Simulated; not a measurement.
Reactions of C3H6ClFSi, SMILES `CC(Cl)=C(F)[SiH3]`.

Isolated molecules relaxed with PBE0-D4/def2-TZVP; ΔE leaves out vibrations. CCSD(T)/CBS adds triple-zeta CCSD(T) − MP2 to the extrapolated MP2 energy (def2 sets, frozen cores). This one scheme is used for every species, atoms too. Double bonds are as drawn, so ΔE can hold a change between cis and trans. Open shells (•) are unrestricted, without spin–orbit coupling. Spin–orbit coupling would lower the free atoms: a little for C, Cl, F, Si. One conformer a species, not always the lowest.

(1) Order these by ΔE at CCSD(T)/CBS, lowest first. (Best estimate.)
A. `C/C(Cl)=C(\F)[SiH3]` → 3 C• + Cl• + F• + 6 H• + Si•
B. `C/C(Cl)=C(\F)[SiH3]` + CH₄ → `C/C(F)=C(/C)Cl` + SiH₄
C. `C/C(Cl)=C(\F)[SiH3]` → `C=C(CCl)[SiH2]F`
D. `C/C(Cl)=C(\F)[SiH3]` + `[SiH3]C#CS` → `[SiH3]C#CS[SiH3]` + `C/C(Cl)=C/F`
E. `C/C(Cl)=C(\F)[SiH3]` + `CO[SiH](Cl)Cl` → `[SiH3]O[SiH](Cl)Cl` + `C/C(F)=C(/C)Cl`
F. `C/C(Cl)=C(\F)[SiH3]` → `C=CC[SiH](F)Cl`
G. `C/C(Cl)=C(\F)[SiH3]` + H₂ → `C/C=C(\F)[SiH3]` + HCl
H. `C/C(Cl)=C(\F)[SiH3]` + `O[Si]O[SiH3]` → `[SiH3]O[Si]O[SiH3]` + `C/C(Cl)=C/F`

Largest T1 diagnostic: 0.014, for `O[Si]O[SiH3]`.

Answers

(1) F (-384.4 kJ/mol), C (-211.1 kJ/mol), E (-183.3 kJ/mol), H (-97.1 kJ/mol), G (-81.2 kJ/mol), D (-63.7 kJ/mol), B (+20.1 kJ/mol), A (+4423.0 kJ/mol).

Wall times of runs on species here (2 to 12 atoms): PBE0-D4/def2-TZVP relaxation (16 runs), 0.15 to 56 s each on 2 to 4 threads, plus one NVIDIA H100 GPU for 4 of the runs; PBE0-D4/def2-TZVP vibrational analysis (10 runs), 0.15 s to 2.8 min each on 2 to 4 threads. They ran on various AMD EPYC, Arm Neoverse and Intel Xeon processors (where recorded). Some hosts and some GPUs were shared, and the program was a development build.
